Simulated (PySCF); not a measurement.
Screening by computed properties: pick the candidate that meets the target.

All species are isolated and taken at one optimised geometry, non-relativistic unless stated; the electronic structure was computed with PySCF and density fitting.

The conformers computed, where there is a choice (atom-mapped SMILES and torsion angles):
- `[CH2:1]=[CH:2][c:3]1[cH:4][o:5][c:6]([NH2:7])[cH:8][c:9]1=[S:10]`: C1–C2–C3–C4 -18°, H–N7–C6–O5 15°, H–N7–C6–O5 164°
- `[OH:1][CH2:2][CH2:3][CH2:4][F:5]`: O1–C2–C3–C4 61°, C2–C3–C4–F5 -176°, H–O1–C2–C3 60°
- `[CH2:1]=[C:2]([C:3]#[C:4][C:5](=[S:6])[NH:7][CH3:8])[CH:9]=[O:10]`: C4–C5–N7–C8 0°, C1–C2–C9–O10 180°
- `[H]/[N:4]=[C:3](\[CH:2]=[CH2:1])[O:5][CH:6]([F:7])[F:8]`: C1–C2–C3–N4 0°, C2–C3–O5–C6 179°, C3–O5–C6–F7 -143°
- `[F:1][C:2]([F:3])([F:4])[S:5]/[CH:6]=[CH:7]/[SiH2:8][S:9][SiH3:10]`: F1–C2–S5–C6 63°, C2–S5–C6–C7 -4°, C6–C7–Si8–S9 12°, C7–Si8–S9–Si10 73°
- `[CH3:1][O:2][CH2:3][C@H:4]([CH3:5])[Cl:6]`: C1–O2–C3–C4 180°, O2–C3–C4–C5 -65°

Question: Wanted: HOMO energy between -7 eV and -6 eV (PBE0/pcSseg-1) and smallest rotational constant below 1.6 GHz (GFN2-xTB), at GFN2-xTB geometries. Which candidate meets both?
A. `O=CC(C#CC(NC)=S)=C`
B. `[H]/N=C(\C=C)OC(F)F`
C. `FC(F)(F)S/C=C/[SiH2]S[SiH3]`
D. `C=Cc1coc(N)cc1=S`
E. `FCCCO`

Answer: A. Computed values:
```csv
species,HOMO energy,smallest rotational constant
[H]/N=C(\C=C)OC(F)F,-8.22 eV,0.998 GHz
FCCCO,-8.01 eV,2.215 GHz
FC(F)(F)S/C=C/[SiH2]S[SiH3],-7.34 eV,0.276 GHz
O=CC(C#CC(NC)=S)=C,-6.14 eV,0.463 GHz
C=Cc1coc(N)cc1=S,-5.69 eV,0.609 GHz
```

Question: Wanted: dipole moment between 1.9 D and 2.5 D (PBE0/pcSseg-1) and HOMO–LUMO gap above 5 eV (PBE0/pcSseg-1), at GFN2-xTB geometries. Which candidate meets both?
A. `C=C(C#CC(=S)NC)C=O`
B. `C=Cc1coc(N)cc1=S`
C. `O(C)C[C@@H](Cl)C`
D. `FC(F)O/C(=N/[H])C=C`
E. `OCCCF`

Answer: C. Computed values:
```
            species  dipole moment  HOMO–LUMO gap
              OCCCF         1.72 D        9.14 eV
   O(C)C[C@@H](Cl)C         2.05 D        8.63 eV
 C=C(C#CC(=S)NC)C=O         3.05 D        3.41 eV
FC(F)O/C(=N/[H])C=C         4.14 D        6.40 eV
   C=Cc1coc(N)cc1=S         6.47 D        4.00 eV
```

Cost: 6 timed runs behind this (PBE0/pcSseg-1 NMR shielding; inputs of 12 to 17 atoms) needed 15 s to 2 min of wall time each (median 31 s), on one thread of various AMD EPYC, Arm Neoverse and Intel Xeon processors (where recorded). Some hosts were shared with other jobs, which can slow a run.
